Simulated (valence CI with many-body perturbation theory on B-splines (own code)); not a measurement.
Results of a calculation; reference values are marked as such.
Energy levels of Mc11+

Method: relativistic CI+MBPT: four valence electrons over a frozen Dirac-Fock core [Rn] 5f14, a basis of 9 s, 9 p, 10 d, 8 f, 5 g, 3 h, 1 i functions for each j, with the one-electron correlation potential Σ1 (screened to all orders), the two-electron term Σ2, the three-electron term Σ3, Breit, model QED; selected single and double excitations, second order for the rest, scaled by the run's own slope (own B-spline code, finite nucleus).

No measured spectrum was set against this ion. As an estimate, terms of the open shell hold to 2 to 4 % of their energy, and close levels can change places. Core correlation moves these levels by up to 16000 cm⁻¹, and in measured spectra 5 to 20 % of such shifts remained as error; rates that hang on mixing are uncertain with them. The start configuration was taken from a lighter ion of the sequence.

Levels 46 to 66 of 66, with energies above the lowest level, (6d3/2^4) J=0. "Leading %" is the weight of the configuration and term that name the level; weights of strongly mixed levels are sums over their largest components and can fall short. In the jj column 3d3/2^4 stands for four electrons in 3d with j = 3/2.

| No. | Configuration | Term | J | E (cm⁻¹) | Leading % | g | Second component | Leading jj |
| --- | --- | --- | --- | --- | --- | --- | --- | --- |
| 46 | 6d³7s | ³P | 0 | 268210 | 96 |  |  | 6d3/2^2 6d5/2 7s (94 %) |
| 47 | 6d³7s | ⁵P | 3 | 277480 | 51 | 1.452 | 32 % 6d³7s ³D | 6d3/2^2 6d5/2 7s (83 %) |
| 48 | 6d³7s | ³F | 2 | 289690 | 34 | 1.054 | 20 % 6d³7s ³P | 6d3/2^2 6d5/2 7s (92 %) |
| 49 | 6d³7s | ⁵F | 4 | 299590 | 52 | 1.212 | 20 % 6d³7s ³G | 6d3/2 6d5/2^2 7s (89 %) |
| 50 | 6d³7s | ⁵F | 5 | 302840 | 51 | 1.221 | 38 % 6d³7s ³H | 6d3/2 6d5/2^2 7s (92 %) |
| 51 | 6d³7s | ³F | 3 | 307750 | 38 | 1.118 | 21 % 6d³7s ⁵F | 6d3/2 6d5/2^2 7s (92 %) |
| 52 | 6d³7s | ³P | 1 | 310720 | 43 | 1.642 | 33 % 6d³7s ⁵P | 6d3/2 6d5/2^2 7s (95 %) |
| 53 | 6d³7s | ³D | 2 | 311130 | 35 | 1.321 | 32 % 6d³7s ⁵P | 6d3/2 6d5/2^2 7s (96 %) |
| 54 | 6d³7s | ³H | 6 | 315190 | 99 | 1.166 |  | 6d3/2 6d5/2^2 7s (99 %) |
| 55 | 6d³7s | ³F | 3 | 315730 | 41 | 1.246 | 25 % 6d³7s ⁵P | 6d3/2 6d5/2^2 7s (90 %) |
| 56 | 6d³7s | ³F | 4 | 315900 | 46 | 1.057 | 34 % 6d³7s ³H | 6d3/2 6d5/2^2 7s (98 %) |
| 57 | 6d³7s | ³P | 1 | 320760 | 52 | 1.027 | 33 % 6d³7s ³D | 6d3/2 6d5/2^2 7s (93 %) |
| 58 | 6d³7s | ³P | 0 | 323930 | 96 |  |  | 6d3/2 6d5/2^2 7s (94 %) |
| 59 | 6d³7s | ³D | 3 | 324420 | 51 | 1.227 | 43 % 6d³7s ³F | 6d3/2 6d5/2^2 7s (96 %) |
| 60 | 6d³7s | ¹H | 5 | 324680 | 66 | 1.022 | 30 % 6d³7s ³H | 6d3/2 6d5/2^2 7s (96 %) |
| 61 | 6d³7s | ³F | 4 | 326460 | 76 | 1.196 | 13 % 6d³7s ¹G | 6d3/2 6d5/2^2 7s (97 %) |
| 62 | 6d³7s | ³P | 2 | 326470 | 36 | 1.198 | 18 % 6d³7s ¹D | 6d3/2 6d5/2^2 7s (92 %) |
| 63 | 6d³7p | ³F° | 2 | 328190 | 39 | 0.697 | 33 % 6d³7p ⁵G° | 6d3/2^3 7p1/2 (96 %) |
| 64 | 6d³7s | ³F | 2 | 332300 | 35 | 0.997 | 30 % 6d³7s ¹D | 6d3/2 6d5/2^2 7s (93 %) |
| 65 | 6d³7s | ¹F | 3 | 335030 | 67 | 1.031 | 10 % 6d³7s ³F | 6d3/2 6d5/2^2 7s (91 %) |
| 66 | 6d³7p | ³D° | 1 | 338390 | 42 | 0.712 | 22 % 6d³7p ⁵F° | 6d3/2^3 7p1/2 (95 %) |

Run time: the calculation behind this needed 5.6 min of wall time on one thread of Intel Xeon at 2.3 GHz. The host was shared, so the time is rough.
